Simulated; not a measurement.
Relaxation path of Hf3O (start arrangement: rhombus, atoms in the order Hf-O-Hf-Hf). Level of theory: PBE0-D3(BJ)/def2-TZVP with def2 ECPs, restricted as run.

```xyz
4

Hf     0.0000     1.5564     0.0000
O      2.7081     0.0000     0.0000
Hf     0.0000    -1.5564     0.0000
Hf    -2.7081     0.0000     0.0000
```
Charge 0, spin multiplicity 1.

Energy above the end point at the optimiser's evaluations (trial steps that it rejected included):

```
evaluation  kcal/mol
----------  --------
1             204.04
2             151.51
3             107.02
4              70.27
5              35.27
6              11.83
7               0.06
8               0.01
9               0.00
10              0.00
```

Distances along the way (Å):

```csv
evaluation,Hf1–O2,O2–Hf3
1,3.12,3.12
2,2.85,2.85
4,2.35,2.35
6,1.96,1.96
8,1.91,1.91
10,1.91,1.91
```

Outcome: the atoms rearrange to a network that is planar, 5 bonds (1 Hf with 2 neighbours, 2 Hf with 3 neighbours, 1 O with 2 neighbours); first-order saddle, 50i cm⁻¹ (C2v). Spin–orbit coupling is left out, which matters for heavy atoms. The multiplicity was held at 1; other spin states were not compared, and one may lie lower. The symmetry of the start probably held the run here. Following the imaginary mode down leads 0.90 kcal/mol lower, to a minimum (three-dimensional, 5 bonds (1 Hf with 2 neighbours, 2 Hf with 3 neighbours, 1 O with 2 neighbours); Cs).
